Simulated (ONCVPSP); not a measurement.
LDA (Perdew-Wang 92) ONCV dataset for lead (Pb), scalar-relativistic all-electron reference.

```
Element                 : lead (Pb)
Generator               : ONCVPSP 4.0.1
Type                    : optimised norm-conserving Vanderbilt (ONCV)
Functional              : LDA (Perdew-Wang 92)
Relativity              : scalar-relativistic
Frozen core             : [Xe] 4f14
Valence charge          : 14
Reference configuration : 5d10 6s2 6p2
Partial waves           : 6s: rc 1.50 bohr, ncon 4, nbas 7, qcut 3.5 1/bohr, local; 6p: rc 2.45 bohr, ncon 4, nbas 7, qcut 3.9 1/bohr, 2 projectors, debl 3.9 Ha; 5d: rc 2.05 bohr, ncon 4, nbas 9, qcut 8.2 1/bohr, 2 projectors, debl 1.2 Ha
Local potential         : the s channel
Core correction         : none
```

All-electron outer shells of the reference configuration (LDA (PZ), scalar-relativistic, ld1.x):

| shell | level (eV) | outermost node (bohr) | outermost maximum (bohr) |
| --- | --- | --- | --- |
| 4f | -133.26 | – | 0.35 |
| 5p | -85.96 | 0.49 | 0.88 |
| 5d | -21.29 | 0.52 | 1.07 |
| 6s | -12.32 | 1.01 | 1.95 |
| 6p | -3.71 | 1.18 | 2.63 |

**Question.** Does this generation succeed?

**Answer.** No. ONCVPSP 4.0.1 stopped with "optimize: ERROR ps0norm > uunorm, code will stop": the continuity conditions at rc already need more norm inside rc than the all-electron wave has, so norm conservation cannot be met. It happened in the s channel.

The ONCVPSP run behind this lasted 0.19 s of wall time on one thread (processor not recorded).
